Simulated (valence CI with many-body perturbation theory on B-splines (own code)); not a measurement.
# Which ion has this spectrum?

A relativistic CI+MBPT calculation for an atom or ion with 42 electrons gives these levels (cm⁻¹):

```
J  Parity        E     g
4    even        0  1.20
2    even    45038  1.21
0    even   160555      
3    even  1211593  1.29
4    even  1212832  1.19
1    even  1239810  1.19
5    even  1259454  1.13
6    even  1262235  1.09
2    even  1299091  1.01
3    even  1309173  1.07
0    even  1350306      
1    even  1388120  1.30
4    even  1390708  1.05
3    even  1395132  1.05
```

The energies are calculated, and their last digits are not significant.

Task: Which is it?
A. Mt67+
B. Nh71+
C. Fl72+
D. Cn70+

Result: D. Cn70+, ground level (4d3/2^4 4d5/2^2) J=4.

Time and hardware: the run behind this took 15 min of wall time on one thread of Intel Xeon at 2.3 GHz. The host was shared with other jobs.
